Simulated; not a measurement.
Reaction (cleavage of the B–B bond): `ClBB[SeH]` + CH₃OH → `COBCl` + `B[SeH]`

Calculated with an electronic-structure code (gas phase, PBE0-D4/def2-TZVP geometries, no zero-point term in ΔE). CBS: MP2 limit from def2 TZ/QZ plus the TZ coupled-cluster correction, frozen cores. This one scheme is used for every species. Functionals use def2-TZVPP. For Se outer-core shells are correlated without core-valence functions, which leaves a few kJ/mol of doubt a bond. Scalar relativity is left out up to krypton. Each species was taken in one conformer, which may not be the lowest.

| level | ΔE (eV) |
| --- | --- |
| revPBE-D4 | -1.51 |
| r2SCANh-D4 | -1.64 |
| PBE-QIDH | -1.63 |
| CAM-B3LYP | -1.73 |
| CCSD/def2-SVP | -1.83 |
| CCSD(T)/def2-SVP | -1.83 |
| CCSD/def2-TZVPP | -1.65 |
| CCSD(T)/def2-TZVPP | -1.65 |

(1) What does CCSD(T)/CBS give? (Best estimate.)

Largest T1 diagnostic among the species: 0.014.

Results:

(1) The calculation gave: -1.62 eV. The listed levels differ from it by 0.11, -0.02, -0.01, -0.11, -0.21, -0.21, -0.03, -0.03 eV.

In def2-TZVPP, CCSD(T) changes the Hartree–Fock value by +0.10 eV (the triples alone add +0.00 eV) and MP2 changes it by +0.06 eV. From BLYP to BHLYP (50 % exact exchange), in def2-TZVPP and without D4, ΔE moves by −0.06 eV.

CCSD(T)/CBS has its own doubt, a few kJ/mol and more with outer-core shells, so smaller differences from it don't rank the levels.

Wall-clock times of runs on species here (5 to 8 atoms): revPBE-D4/def2-TZVPP single point (4 runs), 1 to 2.1 s each; PBE0-D4/def2-TZVPP single point (4 runs), 1.2 to 2.9 s each; PBE0-D4/def2-TZVP relaxation (4 runs), 6 to 27 s each; PBE0-D4/def2-TZVP vibrational analysis (4 runs), 29 s to 1.7 min each. They ran on 2 threads of Arm Neoverse V2 (where recorded). Some hosts were shared with other jobs. The program was a development build.
